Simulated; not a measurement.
Species: the ruthenium ion Ru2+. Configuration: [Ar] 3d10 4s1.5 4p6 4d6 4f0.5 (fractional occupations, a model configuration). All-electron calculation, Dirac Kohn-Sham, BP86, spin-unpolarised, spherical densities, point nucleus; open shells fill j = l - 1/2 first. Program: a radial shooting solver on a logarithmic mesh with Libxc functionals.

X-ray form factor f0, the Fourier transform of the density (f0(0) = 42):

sin(theta)/lambda (1/angstrom),f0 (electrons)
0.05,41.201
0.1,39.510
0.15,37.368
0.2,34.890
0.25,32.336
0.3,29.910
0.4,25.801
0.5,22.726
0.6,20.415
0.8,16.919
1,13.966
1.25,10.827
1.5,8.528
2,6.115

The calculation behind this took 0.17 s of wall time on one thread (processor not recorded).
